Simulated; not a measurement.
`[CH3][Ga]([Cl])[N]=C=O` → `[CH3][Ga][Cl]`• + `[N]=C=O`•  (homolysis of the Ga–N bond)

Gas-phase electronic energies from the program, PBE0-D4/def2-TZVP geometries. CCSD(T)/CBS adds triple-zeta CCSD(T) − MP2 to the extrapolated MP2 energy (def2 sets, frozen cores). This one scheme is used for every species. No spin–orbit coupling; open shells (•) take unrestricted orbitals. For Ga outer-core shells are correlated without core-valence functions, which leaves a few kJ/mol of doubt a bond. Scalar relativity is left out up to krypton. Each species was taken in one conformer, which may not be the lowest.

```tsv
level	ΔE (kJ/mol)
HF/def2-SVP	363.1
HF/def2-TZVPP	347.1
CCSD(T)/def2-TZVPP	448.0
CCSD/CBS(def2)	452.5
```

Problem. What does CCSD(T)/CBS give? (Best estimate.)

Solution. The calculation gave: +461.6 kJ/mol. The listed levels differ from it by -98.5, -114.5, -13.6, -9.1 kJ/mol.

Largest T1 diagnostic among the species: 0.026.

The D4 term adds +13.4 kJ/mol with B3LYP and +7.6 kJ/mol with PBE0; it sums over pairs of atoms, weighted by their polarisabilities, and B3LYP, whose exchange is more repulsive, gets the larger term. From PBE to PBE0 (25 % exact exchange), in def2-TZVPP and without D4, ΔE moves by +11.8 kJ/mol. Leaving LDA and LC-ωPBE aside and taking each functional with its dispersion term where it has one, the values, not all of them listed here, spread over 57.2 kJ/mol, from BLYP-D4 to PBE-QIDH. LDA lies +74.8 kJ/mol from PBE without D4, its usual overbinding.

B3LYP here is the variant with VWN-RPA as its local correlation; programs differ in this.

CCSD(T)/CBS has its own doubt, a few kJ/mol and more with outer-core shells, so smaller differences from it don't rank the levels.

Wall times of runs on species here (3 to 9 atoms): BLYP-D4/def2-TZVPP single point (3 runs), 2.3 to 3 s each; PBE0-D4/def2-TZVPP single point (3 runs), 3.2 to 3.9 s each; PBE0-D4/def2-TZVP relaxation (3 runs), 27 to 80 s each; CCSD(T)/def2-TZVPP single point (3 runs), 3.8 s to 4.5 min each. They ran on 2 to 4 threads of Arm Neoverse V1 (where recorded). Some hosts were shared with other jobs. The program was a development build.
